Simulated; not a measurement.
Md II, configuration [Rn] 5f13 7s1 (the NIST ground configuration). Calculated with a radial shooting solver on a logarithmic mesh with Libxc functionals: scalar-relativistic Kohn-Sham, PBEsol, spin-unpolarised, spherical densities, finite nucleus; Fermi nuclear charge, rms radius 5.89 fm (estimated from 0.836 A^(1/3) + 0.57 fm).

Unscreened Slater integrals over Kohn-Sham orbitals (cm^-1).

integral    value
F0(7s,7s)   57547
F0(7s,5f)   73128
G3(7s,5f)  3871.7
F0(7s,6p)   70706
G1(7s,6p)  7629.2
F0(7s,6s)   72456
G0(7s,6s)  2618.7
F0(5f,5f)  186050
F2(5f,5f)   90884
F4(5f,5f)   59011
F6(5f,5f)   43233
F0(5f,6p)  142860
F2(5f,6p)   60825
G2(5f,6p)   39020
G4(5f,6p)   28639
F0(5f,6s)  169430
G3(5f,6s)   51489
F0(6p,6p)  125090
F2(6p,6p)   67983
F0(6p,6s)  138810
G1(6p,6s)   83148
F0(6s,6s)  160560

Derived for the open shells (J is the average intra-shell exchange parameter used in DFT+U). 5f: F4/F2 = 0.649, F6/F2 = 0.476, J = (286 F2 + 195 F4 + 250 F6)/6435 = 7507 cm^-1.

The run behind this needed 0.35 s of wall time on one thread (processor not recorded).
